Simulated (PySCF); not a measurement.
CH5Ge2N, SMILES [CH]1=[N][GeH2][GeH2]1.

Geometry optimised at B3LYP-D3(BJ)/def2-SVP. This is a generated structure with no PubChem entry under its InChIKey; it may be hypothetical.

Two levels are set side by side: PBE/def2-TZVP (PySCF) and ωB97X/def2-TZVP (PySCF). Same geometry, gas phase. Differences are taken from unrounded values.

```tsv
quantity	ωB97X	PBE	PBE minus ωB97X
orbital gap (eV)	10.21	3.39	-6.82
highest occupied level (eV)	-8.82	-5.37	3.46
lowest empty level (eV)	1.38	-1.98	-3.36
dipole moment (D)	1.94	1.54	-0.40
mean polarisability (bohr³)	80.1	83.7	3.7
```

PBE's occupied levels lie high since its potential decays too fast outside the molecule; exact exchange lowers them and widens the gap. Loosely held outer electrons make PBE densities more polarisable. Differences between two approximate levels are no errors against the true value.

Rough cost on one machine, each run with all the roots and properties that it gave: ωB97X against PBE within a factor of 2.
